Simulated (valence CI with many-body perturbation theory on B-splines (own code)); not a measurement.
**Lr⁶³⁺ in brief**

Level of theory: valence CI with perturbative core correlation (CI+MBPT): four valence electrons over a frozen Dirac-Fock core [Kr], radial functions for each j: 7 s, 7 p, 8 d, 6 f, 4 g, 1 h, with the one-electron correlation potential Σ1, the two-electron term Σ2, the three-electron term Σ3, Breit, model QED; selected CI, second order for the rest, scaled by the run's own slope (own B-spline code, finite nucleus).

The last digits are not significant, and no measured levels were compared; by estimate large intervals hold to a few tenths of a per cent, small ones and those within an open d or f shell to about a per cent. The list stops below the first excitations out of the core. Only levels of the ground parity were solved; by the run's estimate the other parity begins above the list, which can be wrong where configurations are misplaced.

Levels are named by their leading jj configuration (3d3/2^4 stands for four electrons in 3d with j = 3/2), which in mixed levels can hold well under half, so a name can repeat and another be missing.

Rates and lifetimes use the calculated energies. Strong lines usually hold to 10 to 20 %, long lifetimes can be off by a factor of two.

Question: What is the ground level?

Answer: (4d3/2^4) J=0, composition 62 % 4d4 3P + 22 % 4d4 5D + 16 % 4d4 1S.

Question: What is the ionisation energy?

Answer: 4362.2 eV; NIST lists 4360 ± 19 eV (theoretical).

Question: How well does LS coupling describe the low levels?

Answer: Among the lowest 15 levels the leading LS term, summed over configurations, holds 47 % on average. For single configurations the figures are 47 % in LS and 99 % in jj coupling. Terms mix most in the J = 2 level at 874100 cm⁻¹, where the leading one holds 22 %.

Timing: the calculation behind this took 73 s of wall time on one thread of Arm Neoverse N1. The host was shared with other jobs.
